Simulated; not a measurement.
`[CH3][Al]([CH3])[CH2]F` + `N#COCO` → `[CH3][Al]([CH3])[CH2]O` + `N#COCF`  (formal exchange of groups at the Al–C bond)

Isolated molecules relaxed with PBE0-D4/def2-TZVP; ΔE leaves out vibrations. CBS: MP2 limit from def2 TZ/QZ plus the TZ coupled-cluster correction, frozen cores. This one scheme is used for every species. DFT in def2-TZVPP. Each species was taken in one conformer, which may not be the lowest.

(1) Is it downhill or uphill in electronic energy at CCSD(T)/CBS, and by how much? (An estimate is asked.)

(2) What do these levels give: PBE-D4, r2SCAN-D4, ωB97M-V, B2PLYP, PBE, r2SCAN, PBE0, HF/def2-TZVPP, MP2/def2-TZVPP, SCS-MP2/def2-TZVPP, CCSD(T)/def2-TZVPP, SCS-MP2/def2-QZVPP? (Estimate.)

Largest T1 diagnostic among the species: 0.014.

## Answers

(1) The program gave: Uphill: ΔE = +15.8 kJ/mol.

(2) The calculation gave: PBE-D4 17.8, r2SCAN-D4 18.8, ωB97M-V 16.7, B2PLYP 18.4, PBE 18.8, r2SCAN 19.0, PBE0 17.9, HF/def2-TZVPP 20.9, MP2/def2-TZVPP 13.8, SCS-MP2/def2-TZVPP 14.6, CCSD(T)/def2-TZVPP 14.3, SCS-MP2/def2-QZVPP 15.4 kJ/mol.

In def2-TZVPP, CCSD(T) changes the Hartree–Fock value by −6.6 kJ/mol (the triples alone add −0.4 kJ/mol) and MP2 changes it by −7.0 kJ/mol.

Wall times of runs on species here (7 to 14 atoms): PBE-D4/def2-TZVPP single point (4 runs), 1.7 to 4.3 s each; PBE0-D4/def2-TZVP vibrational analysis (3 runs), 2 to 4.5 min each. They ran on 2 to 4 threads of various AMD EPYC, Arm Neoverse and Intel Xeon processors. The hosts were shared, and the program was a development build.
